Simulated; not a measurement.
A run on CF$_{3}$NOSn, SMILES `O=C=[N][Sn]([F])([F])[F]` with other settings.

```yaml
crystal:
  periodic: [false, false, false]
  atoms:
    - {symbol: O, position_ang: [0.686212, 2.795138, 1.115296]}
    - {symbol: C, position_ang: [0.295562, 1.863378, 0.442854]}
    - {symbol: N, position_ang: [-0.071150, 1.037457, -0.391102]}
    - {symbol: Sn, position_ang: [-0.137285, -0.903171, -0.297251]}
    - {symbol: F, position_ang: [-1.376303, -1.523712, 1.078256]}
    - {symbol: F, position_ang: [1.497682, -1.743300, 0.037432]}
    - {symbol: F, position_ang: [-0.762595, -1.505456, -1.936929]}
basis:
  gaussian: {orbitals: ANO-RCC-VTZP, final_grid: {core_spheres: 8, valence_spheres: 7, degree: 23}, nuclear_model: gaussian}
hamiltonian: {xc: {name: r2SCAN50}}
```

```sh
$ dft run in.yaml --threads 4 --pin off --events-out ev --progress --plain --max-ram 10444MiB
```

Shortened log:

```
Functional definition: r2SCAN50
2408 factors; their error is unknown
mean field evaluation 1: about -180791.0961 eV, gradient 6.9e1 eV
mean field evaluation 2: about -180787.8449 eV, gradient 8.6e1 eV
mean field evaluation 4: about -180798.3397 eV, gradient 4.3e0 eV
mean field evaluation 8: about -180798.3710 eV, gradient 8.4e-2 eV
mean field evaluation 16: about -180798.8485 eV, gradient 1.6e-4 eV
mean field -180798.84849653 eV, -6644.2351323865 hartree, gradient 3.7e-5 eV, S^2 0.000000; 0 other end points of the search recorded, 0 dependent functions left out
reference -180798.84852447 eV, -6644.2351334134 hartree; 49, 49 occupied and 199, 199 virtual orbitals, 2408 factors
Total energy: -180798.84852447 eV, -6644.2351334134 hartree
Relativity: scalar
```

Run time 9 s (4 threads of an Arm Neoverse V2 on a shared host); peak host memory 1 GiB.
